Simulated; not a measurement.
Task: Isoelectronic series with 36 electrons, all held in the configuration [Kr], which need not be the ground one along the series. Method: Dirac Kohn-Sham, BLYP, spin-unpolarised, spherical densities, point nucleus; computed with a radial shooting solver on a logarithmic mesh with Libxc functionals. Total energies (hartree) and orbital eigenvalues (eV):

ion    E (hartree)      4p3/2      4p1/2
Kr     -2790.92818    -8.8844    -9.5276
Ru8+   -4515.97020  -167.6366  -171.7770
Te16+  -6702.99483  -447.1761  -459.7999
Nd24+   -9372.6197  -840.9914  -870.4594
Er32+  -12553.7677  -1348.798  -1408.197
Os40+  -16285.4513  -1971.740  -2080.728
U56+   -25633.6991  -3570.979  -3879.094
Fm64+  -31432.4099  -4552.399  -5043.121
Hs72+  -38185.2430  -5658.958  -6425.497
Lv80+  -46183.2760  -6893.625  -8083.176

Estimate the row of Po48+.

Result: E (hartree) -20620.7306; 4p3/2 -2711.679; 4p1/2 -2899.148.

Timing: 11 timed runs behind this took 0.09 to 3.7 s of wall time each (median 0.1 s), on one thread of AMD EPYC 7R43. The hosts were shared with other jobs.
